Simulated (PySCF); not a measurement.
Input for PySCF:
```python
from pyscf import gto, scf, dft, tdscf

mol = gto.Mole()
mol.atom = '''
    C     1.367249   -0.185851   -0.074264
    C     0.069072   -0.009389   -0.003752
    F    -0.835182   -0.977630    0.051719
    F    -0.545439    1.165298    0.023271
    H     2.027761    0.657804   -0.115577
    H     1.779898   -1.175380   -0.091241
'''
mol.basis = '6-31g'
mol.charge = 0
mol.spin = 0
mol.verbose = 3
mol.build()

mf = dft.RKS(mol)
mf.xc = 'm062x'
mf.kernel()
td = mf.TDA()
td.nstates = 5
td.kernel()
td.analyze()
```

Problem. What is the computed nuclear repulsion energy (M062X/6-31G, TDA (PySCF))?

Solution. 117.6092 Eh

Problem. Give the excitation energies found at the level M062X/6-31G, TDA.

Solution. 9.06, 9.49, 10.11, 10.55, 10.67 eV

Problem. What HOMO-LUMO gap does M062X/6-31G, TDA give?

Solution. 10.80 eV

Problem. What is the computed total energy (M062X/6-31G, TDA)?

Solution. -276.8873 Eh

Problem. Roughly what does it cost on one core?

Solution. about 40 core-seconds (a rough figure).
